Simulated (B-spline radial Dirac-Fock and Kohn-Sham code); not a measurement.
Compton profile of Am³²⁺

System: the Am³²⁺ ion, [Kr] 4d10 4f14 5s2 5p1.

Input file task.json (cfg lists n, l and occupation; rrms is the nuclear radius in fm):

```json
{"items": [{
  "Z": 95,
  "q": 32,
  "cfg": [[1, 0, 2], [2, 0, 2], [2, 1, 6], [3, 0, 2], [3, 1, 6], [3, 2, 10], [4, 0, 2], [4, 1, 6], [4, 2, 10], [4, 3, 14], [5, 0, 2], [5, 1, 1]],
  "A": 243,
  "rrms": 5.9048,
  "do": ["scatter"],
  "s": [0.0, 0.05, 0.1, 0.15, 0.2, 0.25, 0.3, 0.35, 0.4, 0.45, 0.5, 0.6, 0.7, 0.8, 0.9, 1.0, 1.1, 1.2, 1.4, 1.6, 1.8, 2.0, 2.5, 3.0, 3.5, 4.0, 5.0, 6.0],
  "pz": [0, 0.1, 0.2, 0.3, 0.4, 0.5, 0.6, 0.8, 1.0, 1.2, 1.4, 1.6, 1.8, 2.0, 2.5, 3.0, 4.0, 5.0, 7.0, 10.0, 15.0, 20.0, 30.0, 40.0, 60.0, 100.0],
  "hv_scatter": [1000, 5000, 8047.8, 10000, 17479.3, 20000, 50000, 500000]
}]}
```

Command: `python xray_run.py task.json out`

Calculated with a radial atomic solver, using the impulse approximation on relativistic Hartree-Fock (Dirac-Fock) wave functions, averaged over the configuration. pz is in atomic units of momentum; subshell profiles are per electron, for a selection of subshells; open shells are spread over both j values by their weights.

| pz | J total | J 4d3/2 | J 4f5/2 | J 5s1/2 | J 5p3/2 |
| --- | --- | --- | --- | --- | --- |
| 0 | 3.018 | 0.0546 | 0.0426 | 0.188 | 0.133 |
| 0.3 | 3.010 | 0.0546 | 0.0426 | 0.185 | 0.132 |
| 0.4 | 3.003 | 0.0546 | 0.0426 | 0.182 | 0.132 |
| 0.5 | 2.995 | 0.0546 | 0.0426 | 0.179 | 0.132 |
| 0.6 | 2.985 | 0.0546 | 0.0426 | 0.174 | 0.132 |
| 0.8 | 2.960 | 0.0546 | 0.0426 | 0.164 | 0.132 |
| 1 | 2.929 | 0.0546 | 0.0426 | 0.152 | 0.130 |
| 1.2 | 2.893 | 0.0546 | 0.0426 | 0.139 | 0.129 |
| 1.4 | 2.854 | 0.0546 | 0.0426 | 0.125 | 0.126 |
| 1.6 | 2.811 | 0.0546 | 0.0426 | 0.110 | 0.122 |
| 1.8 | 2.767 | 0.0546 | 0.0426 | 0.0960 | 0.116 |
| 2 | 2.722 | 0.0545 | 0.0426 | 0.0827 | 0.110 |
| 2.5 | 2.611 | 0.0544 | 0.0426 | 0.0553 | 0.0903 |
| 3 | 2.506 | 0.0541 | 0.0426 | 0.0378 | 0.0680 |
| 4 | 2.320 | 0.0525 | 0.0424 | 0.0267 | 0.0317 |
| 5 | 2.135 | 0.0489 | 0.0416 | 0.0260 | 0.0171 |
| 7 | 1.696 | 0.0359 | 0.0372 | 0.0140 | 0.0146 |
| 10 | 1.092 | 0.0146 | 0.0249 | 0.00387 | 0.00452 |
| 15 | 0.5588 | 0.00274 | 0.00859 | 0.00229 | 0.00174 |
| 20 | 0.3203 | 0.00229 | 0.00251 | 0.000513 | 0.000896 |
| 30 | 0.1304 | 0.00115 | 0.000224 | 0.000314 | 0.000129 |
| 40 | 0.06331 | 0.000348 | 2.62e-05 | 0.000105 | 0.000114 |
| 60 | 0.02102 | 3.25e-05 | < 1e-6 | 1.18e-05 | 3.93e-05 |
| 100 | 0.005105 | < 1e-6 | < 1e-6 | 7.98e-06 | 3.07e-06 |

J(0) = 3.018. The 5s1/2 subshell gives the largest part, 12 %.

Mean momentum ⟨p⟩ by subshell (a.u.): 1s1/2 119, 2s1/2 42.1, 2p1/2 54.5, 2p3/2 42.9, 3s1/2 20.8, 3p1/2 24.7, 3p3/2 21.3, 3d3/2 25.5, 3d5/2 24.5, 4s1/2 11.3, 4p1/2 12.7, 4p3/2 11.3, 4d3/2 12.8, 4d5/2 12.4, 4f5/2 13.7, 4f7/2 13.5, 5s1/2 6.57, 5p1/2 7.15, 5p3/2 6.62.
